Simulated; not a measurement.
Results of a calculation; reference values are marked as such.
Coulomb parameter of the 5f shell of the uranium ion U2+ in the model configuration [Rn] 5f2 7p2, as a second difference U = [E(n + 1) + E(n - 1) - 2 E(n)] / (1)^2 with all orbitals relaxed. "Bare": the charge of the atom changes with n. "Screened": the 7p shell takes up the change at fixed total charge, which measures U(5f,5f) + U(7p,7p) - 2 U(5f,7p). Code: a radial shooting solver on a logarithmic mesh with Libxc functionals. Model: Dirac Kohn-Sham, BLYP, spin-unpolarised, spherical densities, finite nucleus; open shells are shared between the two j in proportion to 2j + 1; Fermi nuclear charge, rms radius 5.8571 fm.

case         configuration  E - E(n) (eV)
start         [Rn] 5f2 7p2          0.000
bare +1       [Rn] 5f3 7p2        -18.649
bare -1       [Rn] 5f1 7p2         31.624
screened +1   [Rn] 5f3 7p1         -9.489
screened -1   [Rn] 5f1 7p3         14.526

U(bare) = 12.975 eV, U(screened by 7p) = 5.037 eV.

Cost: 5 timed runs behind this needed 0.19 to 0.2 s of wall time each (median 0.2 s), on one thread (processor not recorded).
